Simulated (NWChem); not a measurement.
```csv
,SMILES,formula,geometry optimised at
A,[Br][Ca][SH],CaHSBr,PBE0/def2-SVP
B,[Zn]([SH])[Br],ZnHSBr,PBE0/def2-SVP
C,Br[Se]S,HSeSBr,PBE0/def2-SVP
D,[OH][SnH]([Cl])[OH],SnH3O2Cl,PBE0/def2-SVP
```

Task: Rank by vertical ionisation energy (ΔSCF), lowest first, as NWChem gives it at PBE/def2-SVP; def2 core potentials past Kr. Flexible species stand in one conformer each, which need not be the lowest.

Result: A (8.58 eV), C (8.80 eV), B (9.32 eV), D (10.21 eV)
